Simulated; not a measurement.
Results of a calculation; reference values are marked as such.
All-electron atom: the titanium ion Ti3+ in [Ar] 4p1 (not the ground configuration). Level of theory: scalar-relativistic Kohn-Sham, exchange-only B88, spin-polarised, spherical densities, finite nucleus; open shells are filled with parallel spins first; Fermi nuclear charge, rms radius 3.5921 fm (a radial shooting solver on a logarithmic mesh with Libxc functionals).

X-ray form factor f0, the Fourier transform of the density (f0(0) = 19):

sin(theta)/lambda (1/angstrom)  f0 (electrons)
0.05                                    18.651
0.1                                     17.746
0.15                                    16.569
0.2                                     15.335
0.25                                    14.129
0.3                                     12.969
0.4                                     10.868
0.5                                      9.216
0.6                                      8.052
0.8                                      6.678
1                                        5.756
1.25                                     4.676
1.5                                      3.684
2                                        2.307

Cost: the calculation behind this took 0.15 s of wall time on one thread (processor not recorded).
